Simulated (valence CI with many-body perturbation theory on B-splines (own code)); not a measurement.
Th⁷⁺: electric-dipole lines

Calculated by valence CI with perturbative core correlation (CI+MBPT): five valence electrons over a frozen Dirac-Fock core [Xe] 4f14 5d10, radial functions for each j: 11 s, 11 p, 10 d, 8 f, 5 g, 2 h, with the one-electron correlation potential Σ1 (screened to all orders), the two-electron term Σ2, the three-electron term Σ3, Breit, model QED; selected single and double excitations, second order for the rest, scaled by the run's own slope (own B-spline code, finite nucleus).

No measured spectrum was set against this ion. As an estimate, levels hold to about 250 cm⁻¹ or 0.2 % of their energy and the worst to 1 %, as in measured heavy ions of charge 2 to 7; those with d or f electrons hold less well. Among the levels kept, up to 2300 cm⁻¹ of a level comes from second order outside the variational space, and about a tenth of that is noise between levels of different J, which matters for small intervals.

Lines 151 to 200 of 522 in falling wavelength, among levels below 407890 cm⁻¹, chosen from the strongest by gf and those to the six lowest levels. Wavelengths and rates use the calculated energies, so an error of 400 cm⁻¹ moves a line at 76.65 nm by 0.31 % and its rate by three times that or more. Electric multipoles are in the length gauge, E1 and E2 with the static RPA response of the core. Weak lines are less certain than strong ones. Lines between different terms over intervals too small for the method are left out, as are lines whose strength nearly cancels. Where a level lies close to another of its J and parity, the split of strength between their lines is uncertain. The highest levels of a list are the least certain.

Levels are named by their leading jj configuration (3d3/2^4 stands for four electrons in 3d with j = 3/2), which in mixed levels can hold well under half, so a name can repeat and another be missing. Letters in brackets count levels of one name in rising energy.

```tsv
λ vac (nm)	Upper	Lower	A (s⁻¹)	S (a.u.) with core polarisation	S without
76.65	(6s 6p1/2^2 6p3/2^2) J=5/2	(6s^2 6p1/2 6p3/2^2) J=5/2	1.19e+08	1.59e-01	2.63e-01
76.27	(6s^2 6p1/2^2 7p1/2) J=1/2	(6s^2 6p1/2^2 6d3/2) J=3/2	4.86e+09	2.13e+00	2.13e+00
76.18	(6s^2 6p1/2 6p3/2 7p1/2) J=1/2	(6s^2 6p1/2 6p3/2 6d3/2) J=1/2 [a]	1.46e+09	6.37e-01	6.22e-01
76.04	(5f7/2^2 6s^2 6p3/2) J=1/2	(6s^2 6p1/2 6p3/2 6d3/2) J=1/2 [a]	3.84e+08	1.67e-01	1.61e-01
75.77	(6s^2 6p1/2 6p3/2 7p1/2) J=1/2	(6s^2 6p1/2 6p3/2 6d3/2) J=3/2 [a]	1.73e+09	7.42e-01	7.26e-01
75.77	(5f5/2 6s 6p1/2^2 6p3/2) J=7/2 [a]	(5f7/2 6s^2 6p1/2 6p3/2) J=9/2 [a]	1.45e+08	2.48e-01	3.31e-01
75.64	(5f7/2^2 6s^2 6p3/2) J=1/2	(6s^2 6p1/2 6p3/2 6d3/2) J=3/2 [a]	4.67e+08	2.00e-01	1.96e-01
75.12	(5f5/2 6s 6p1/2^2 6p3/2) J=9/2	(5f7/2 6s^2 6p1/2 6p3/2) J=7/2 [a]	2.13e+08	4.45e-01	6.96e-01
74.96	(5f7/2 6s 6p1/2 6p3/2^2) J=11/2 [c]	(5f5/2 6s^2 6p3/2^2) J=9/2	1.35e+08	3.37e-01	5.42e-01
74.87	(5f5/2 6s 6p1/2^2 6p3/2) J=9/2	(5f7/2 6s^2 6p1/2 6p3/2) J=9/2 [a]	3.30e+08	6.83e-01	1.02e+00
74.43	(6s^2 6p1/2 6p3/2 7p1/2) J=3/2	(6s^2 6p1/2 6p3/2 6d3/2) J=3/2 [a]	1.15e+09	9.35e-01	9.01e-01
74.11	(6s^2 6p1/2 6p3/2 7p1/2) J=3/2	(6s^2 6p1/2 6p3/2 6d3/2) J=5/2 [a]	2.74e+09	2.21e+00	2.14e+00
73.79	(5f7/2 6s 6p1/2^2 6p3/2) J=7/2 [a]	(5f7/2 6s^2 6p1/2 6p3/2) J=7/2 [b]	1.84e+08	2.91e-01	4.46e-01
73.60	(5f5/2 6s 6p1/2^2 6p3/2) J=3/2 [a]	(5f5/2 6s^2 6p1/2 6p3/2) J=3/2 [a]	1.86e+08	1.47e-01	2.16e-01
73.57	(5f7/2 6s 6p1/2^2 6p3/2) J=11/2	(5f7/2 6s^2 6p1/2 6p3/2) J=9/2 [b]	1.59e+08	3.75e-01	6.00e-01
73.44	(6s^2 6p1/2^2 7p3/2) J=3/2	(6s^2 6p1/2^2 6d5/2) J=5/2	3.34e+09	2.62e+00	2.55e+00
73.38	(5f7/2 6s 6p1/2^2 6p3/2) J=5/2 [a]	(5f7/2 6s^2 6p1/2 6p3/2) J=7/2 [b]	1.80e+08	2.11e-01	3.03e-01
72.85	(5f7/2 6s 6p1/2^2 6p3/2) J=3/2	(5f7/2 6s^2 6p1/2 6p3/2) J=5/2 [b]	5.18e+08	3.96e-01	5.84e-01
72.79	(5f5/2 6s 6p1/2^2 6p3/2) J=1/2	(5f5/2 6s^2 6p1/2 6p3/2) J=3/2 [a]	4.91e+08	1.87e-01	2.74e-01
72.75	(5f7/2 6s 6p1/2^2 6p3/2) J=9/2 [a]	(5f7/2 6s^2 6p1/2 6p3/2) J=9/2 [c]	2.60e+08	4.94e-01	7.68e-01
72.63	(5f7/2 6s 6p1/2 6p3/2^2) J=11/2 [c]	(5f7/2 6s^2 6p3/2^2) J=9/2	8.44e+07	1.92e-01	3.06e-01
72.50	(5f7/2 6s 6p1/2^2 6p3/2) J=9/2 [a]	(5f5/2 6s^2 6p1/2 6p3/2) J=7/2 [b]	3.42e+08	6.44e-01	1.00e+00
72.46	(5f5/2 6s 6p1/2^2 6p3/2) J=7/2 [a]	(5f5/2 6s^2 6p1/2 6p3/2) J=5/2 [a]	1.50e+08	2.26e-01	3.51e-01
72.22	(5f7/2 6s 6p1/2^2 6p3/2) J=11/2	(5f7/2 6s^2 6p1/2 6p3/2) J=9/2 [a]	1.09e+08	2.43e-01	3.85e-01
72.04	(6s 6p1/2^2 6p3/2^2) J=5/2	(6s^2 6p1/2 6p3/2^2) J=3/2	2.35e+08	2.60e-01	4.21e-01
71.73	(5f5/2 6s 6p1/2^2 6p3/2) J=7/2 [a]	(5f5/2 6s^2 6p1/2 6p3/2) J=7/2 [a]	3.48e+08	5.07e-01	7.57e-01
71.14	(5f7/2 6s 6p1/2^2 6p3/2) J=7/2 [a]	(5f7/2 6s^2 6p1/2 6p3/2) J=5/2 [a]	2.96e+08	4.20e-01	6.48e-01
71.14	(5f5/2 6s 6p1/2^2 6p3/2) J=3/2 [a]	(5f5/2 6s^2 6p1/2 6p3/2) J=5/2 [a]	1.76e+08	1.25e-01	1.87e-01
71.13	(5f5/2 6s 6p1/2^2 6p3/2) J=5/2 [a]	(5f5/2 6s^2 6p1/2 6p3/2) J=5/2 [a]	2.83e+08	3.01e-01	4.44e-01
71.02	(5f5/2 6s 6p1/2^2 6p3/2) J=5/2 [b]	(5f7/2 6s^2 6p1/2 6p3/2) J=3/2	1.31e+08	1.39e-01	2.12e-01
70.77	(5f7/2 6s 6p1/2^2 6p3/2) J=5/2 [a]	(5f7/2 6s^2 6p1/2 6p3/2) J=5/2 [a]	2.62e+08	2.75e-01	4.23e-01
70.42	(5f5/2 6s 6p1/2^2 6p3/2) J=5/2 [a]	(5f5/2 6s^2 6p1/2 6p3/2) J=7/2 [a]	3.43e+08	3.54e-01	5.01e-01
69.73	(5f5/2 6s 6p1/2^2 6p3/2) J=7/2 [b]	(5f7/2 6s^2 6p1/2 6p3/2) J=9/2 [c]	2.43e+08	3.25e-01	4.48e-01
69.50	(5f5/2 6s 6p1/2^2 6p3/2) J=7/2 [b]	(5f5/2 6s^2 6p1/2 6p3/2) J=7/2 [b]	2.67e+08	3.54e-01	5.12e-01
69.31	(5f7/2 6s 6p1/2^2 6p3/2) J=7/2 [a]	(5f7/2 6s^2 6p1/2 6p3/2) J=7/2 [a]	1.64e+08	2.16e-01	3.36e-01
68.96	(5f7/2 6s 6p1/2^2 6p3/2) J=5/2 [a]	(5f7/2 6s^2 6p1/2 6p3/2) J=7/2 [a]	1.38e+08	1.34e-01	1.95e-01
68.50	(6s 6p1/2^2 6p3/2^2) J=1/2	(6s^2 6p1/2 6p3/2^2) J=1/2	6.97e+08	2.21e-01	3.51e-01
67.05	(6s^2 6p1/2^2 6d5/2) J=5/2	(6s^2 6p1/2 6p3/2^2) J=5/2	1.40e+08	1.25e-01	1.89e-01
66.72	(5f7/2 6s 6p1/2^2 6p3/2) J=7/2 [b]	(5f7/2 6s^2 6p1/2 6p3/2) J=9/2 [c]	6.03e+08	7.08e-01	1.04e+00
66.51	(5f7/2 6s 6p1/2^2 6p3/2) J=7/2 [b]	(5f5/2 6s^2 6p1/2 6p3/2) J=7/2 [b]	9.76e+07	1.13e-01	1.78e-01
66.10	(5f7/2 6s 6p1/2^2 6p3/2) J=5/2 [b]	(5f7/2 6s^2 6p1/2 6p3/2) J=5/2 [b]	6.09e+08	5.21e-01	7.54e-01
65.92	(5f7/2 6s 6p1/2^2 6p3/2) J=5/2 [b]	(5f7/2 6s^2 6p1/2 6p3/2) J=3/2	2.62e+08	2.23e-01	3.33e-01
65.73	(5f7/2 6s 6p1/2^2 6p3/2) J=9/2 [b]	(5f7/2 6s^2 6p1/2 6p3/2) J=9/2 [c]	8.01e+07	1.12e-01	1.63e-01
65.65	(5f5/2 6s 6p1/2^2 6p3/2) J=5/2 [b]	(5f7/2 6s^2 6p1/2 6p3/2) J=7/2 [b]	1.42e+08	1.19e-01	1.93e-01
65.40	(5f7/2 6s 6p1/2^2 6p3/2) J=5/2 [a]	(5f5/2 6s^2 6p1/2 6p3/2) J=7/2 [a]	4.20e+08	3.48e-01	4.90e-01
65.02	(5f5/2 6s 6p1/2^2 6p3/2) J=3/2 [b]	(5f5/2 6s^2 6p1/2 6p3/2) J=1/2	3.78e+08	2.05e-01	3.02e-01
64.83	(5f5/2 6s 6p1/2^2 6p3/2) J=5/2 [b]	(5f5/2 6s^2 6p1/2 6p3/2) J=5/2 [b]	3.88e+08	3.13e-01	4.62e-01
64.58	(6s^2 6p1/2^2 7p3/2) J=3/2	(6s 6p1/2^2 6p3/2^2) J=5/2	2.20e+09	1.17e+00	1.14e+00
64.53	(6s^2 6p1/2 6p3/2 6d5/2) J=5/2 [c]	(6s^2 6p3/2^3) J=3/2	2.52e+08	2.01e-01	3.13e-01
64.34	(5f5/2 6s 6p1/2^2 6p3/2) J=3/2 [b]	(5f5/2 6s^2 6p1/2 6p3/2) J=3/2 [b]	4.21e+08	2.21e-01	3.33e-01
```

The calculation behind this took 16 min of wall time on one thread of Intel Xeon at 2.3 GHz. The host was shared, so the time is rough.
